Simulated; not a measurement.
Reactions of disilane, H$_{6}$Si$_{2}$.

Isolated molecules relaxed with PBE0-D4/def2-TZVP; ΔE leaves out vibrations. CCSD(T)/CBS is the MP2 limit (def2-TZVPP, def2-QZVPP) plus CCSD(T) − MP2 in def2-TZVPP, frozen cores. This one scheme is used for every species, atoms too. DFT in def2-TZVPP. No spin–orbit coupling; open shells (•) take unrestricted orbitals. Spin–orbit coupling would lower the free atoms: a little for Si. For Ga, Ge outer-core shells are correlated without core-valence functions, so the limit isn't a true one: a few kJ/mol of doubt a bond, and 10 to 20 or more in all where bonds break to atoms. Scalar relativity is left out up to krypton. Each species was taken in one conformer, which may not be the lowest.

```
                                                                    reaction  CCSD/CBS(def2) (kcal/mol)  PBE0-D4 (kcal/mol)  CCSD(T)/CBS(def2) (kcal/mol)
                                 `[SiH3][SiH3]` + `CBS` → `CBS[SiH3]` + SiH₄                      -11.7                -9.7                         -11.8
                                               `[SiH3][SiH3]` → 6 H• + 2 Si•                      534.1               525.9                         536.9
`[SiH3][SiH3]` + `[OH][GeH]([OH])[Cl]` → `[OH][Ge]([OH])([SiH3])[Cl]` + SiH₄                       -4.5                -3.7                          -4.7
    `[SiH3][SiH3]` + `[OH][Al]([OH])[OH]` → `[OH][Al]([OH])[O][SiH3]` + SiH₄                      -26.1               -21.1                         -25.3
   `[SiH3][SiH3]` + `BN([SiH3])[SiH2]Cl` → `BN([SiH2][SiH3])[SiH2]Cl` + SiH₄                        0.8                 0.1                           0.4
     `[SiH3][SiH3]` + `O[SiH2][NH][AlH2]` → `[AlH2][NH][SiH2]O[SiH3]` + SiH₄                      -25.5               -20.6                         -24.8
                                                `[SiH3][SiH3]` → 2 `[SiH3]`•                       78.5                77.0                          80.0
`[SiH3][SiH3]` + `[CH3][Ga]([CH3])[OH]` → `[CH3][Ga]([CH3])[O][SiH3]` + SiH₄                      -25.4               -20.8                         -24.7
```

Largest T1 diagnostic: 0.015, for `[SiH3]`•.

Wall-clock times of runs on species here (4 to 15 atoms): PBE0-D4/def2-TZVPP single point (15 runs), 0.45 to 6.5 s each on 2 to 4 threads, plus one NVIDIA H100 GPU for 2 of the runs; PBE0-D4/def2-TZVP vibrational analysis (13 runs), 9 s to 3.6 min each on 2 to 4 threads, plus one NVIDIA H100 GPU for one of the runs. They ran on various AMD EPYC, Arm Neoverse and Intel Xeon processors (where recorded). Some hosts and some GPUs were shared, so the times are rough. The program was a development build.
